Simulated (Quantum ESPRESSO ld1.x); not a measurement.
All-electron atom: Po XIX in [Kr] 4d10 4f14 5s2 5p4. Method: Dirac Kohn-Sham, BLYP, spin-unpolarised, spherical densities, point nucleus; open shells are shared between the two j in proportion to 2j + 1; computed with ld1.x of Quantum ESPRESSO 7.5.

Radial electron density D(r) = 4 pi r^2 rho(r):

| r (bohr) | D(r) (e/bohr) |
|---|---|
| 0.0008913 | 12.29 |
| 0.001021 | 14.91 |
| 0.001161 | 17.82 |
| 0.00133 | 21.47 |
| 0.001511 | 25.48 |
| 0.001731 | 30.43 |
| 0.001984 | 36.15 |
| 0.002255 | 42.26 |
| 0.002583 | 49.56 |
| 0.002959 | 57.65 |
| 0.003363 | 65.92 |
| 0.003853 | 75.24 |
| 0.004415 | 84.88 |
| 0.005018 | 93.93 |
| 0.005748 | 103.1 |
| 0.006533 | 110.9 |
| 0.007485 | 117.6 |
| 0.008576 | 122.3 |
| 0.009747 | 124.5 |
| 0.01117 | 124.4 |
| 0.01279 | 121.8 |
| 0.01454 | 118.0 |
| 0.01666 | 113.6 |
| 0.01909 | 110.5 |
| 0.02169 | 110.3 |
| 0.02485 | 114.2 |
| 0.02825 | 122.0 |
| 0.03236 | 133.8 |
| 0.03707 | 146.2 |
| 0.04214 | 155.2 |
| 0.04828 | 158.5 |
| 0.05531 | 153.9 |
| 0.06286 | 143.8 |
| 0.07202 | 132.0 |
| 0.08185 | 125.5 |
| 0.09378 | 127.6 |
| 0.1074 | 137.6 |
| 0.1221 | 147.5 |
| 0.1399 | 149.4 |
| 0.1603 | 137.2 |
| 0.1822 | 116.5 |
| 0.2087 | 95.68 |
| 0.2391 | 86.63 |
| 0.2718 | 90.36 |
| 0.3114 | 98.85 |
| 0.3539 | 100.5 |
| 0.4054 | 90.05 |
| 0.4645 | 70.40 |
| 0.5279 | 50.85 |
| 0.6048 | 34.70 |
| 0.6929 | 24.20 |
| 0.7876 | 17.40 |
| 0.9023 | 11.46 |
| 1.034 | 6.458 |
| 1.175 | 3.087 |
| 1.346 | 1.096 |
| 1.53 | 0.3174 |
| 1.753 | 0.06218 |
| 2.008 | 0.008327 |
| 2.282 | 0.0008295 |

D(r) has 4 maxima, at r = 0.0103, 0.0479, 0.133, 0.340 bohr, and minima at 0.0205, 0.0852, 0.243 bohr, inside which lie 2.04, 11.01, 30.23 electrons.

Time and hardware: the calculation behind this took 1.6 s of wall time on one thread (processor not recorded).
